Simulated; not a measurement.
`[SiH3]C[SiH](Cl)Cl` + `[OH][SnH3]` → `[SiH3][O][SnH3]` + `C[SiH](Cl)Cl` at 400 K and 1 bar (ligand exchange at the Si–C bond).

Computed with an electronic-structure code on PBE0-D4/def2-TZVP structures; ΔE is electronic, products minus reactants. CBS: MP2 limit from def2 TZ/QZ plus the TZ coupled-cluster correction, frozen cores. def2 core potentials past Kr. For Sn outer-core shells are correlated without core-valence functions, which leaves a few kJ/mol of doubt a bond. Each species was taken in one conformer, which may not be the lowest.

```json
{"species": "`[SiH3]C[SiH](Cl)Cl`", "CCSD(T)/CBS energy (Eh)": "-1539.49563", "H − E (kJ/mol)": "207.3", "S (J/(mol·K))": "426.0"}
{"species": "`[OH][SnH3]`", "CCSD(T)/CBS energy (Eh)": "-291.59405", "H − E (kJ/mol)": "108.6", "S (J/(mol·K))": "309.2"}
{"species": "`[SiH3][O][SnH3]`", "CCSD(T)/CBS energy (Eh)": "-581.91447", "H − E (kJ/mol)": "160.4", "S (J/(mol·K))": "398.3"}
{"species": "`C[SiH](Cl)Cl`", "CCSD(T)/CBS energy (Eh)": "-1249.21450", "H − E (kJ/mol)": "156.9", "S (J/(mol·K))": "357.9"}
```

H − E and S are ideal-gas, rigid-rotor, harmonic terms from PBE0-D4/def2-TZVP, for one conformer and one mirror image of each species. 1 Eh = 2625.50 kJ/mol, R = 8.31446 J/(mol·K).

Q: By hand: ΔE, ΔH, ΔS and ΔG.

A: ΔE = (-581.91447) + (-1249.21450) − (-1539.49563) − (-291.59405) = -0.03929 Eh = -103.2 kJ/mol. Δ(H − E) = 160.4 + 156.9 − 207.3 − 108.6 = 1.4, so ΔH = -101.8 kJ/mol. ΔS = 398.3 + 357.9 − 426.0 − 309.2 = 21.0 J/(mol·K). ΔG = -101.8 − 400 × (21.0)/1000 = -110.2 kJ/mol.

Q: By hand: the equilibrium constant, and the temperature at which ΔG would vanish if ΔH and ΔS stayed fixed.

A: log₁₀ K = −ΔG/(RT ln 10) = 14.4. ΔH and −TΔS have one sign here, so there is no such temperature.

ΔH outweighs TΔS. A doubt of 5 kJ/mol in ΔE shifts log₁₀ K by 0.7 here. Other conformers and mirror images would add mixing entropy, several J/(mol·K) or more a flexible species. Modes under 60 cm⁻¹, often nearly free rotors, make the harmonic entropy too high. These are equilibria of isolated gas molecules and say nothing of rates. Largest T1 diagnostic: 0.014 (customary marks: 0.02 for closed shells, 0.045 for open ones).

Wall-clock times of runs on species here (6 to 11 atoms): PBE0-D4/def2-TZVP relaxation (4 runs), 5.5 to 46 s each; PBE0-D4/def2-TZVP vibrational analysis (4 runs), 21 s to 4 min each. They ran on 2 to 4 threads of Arm Neoverse V1 (where recorded). Some hosts were shared with other jobs. The program was a development build.
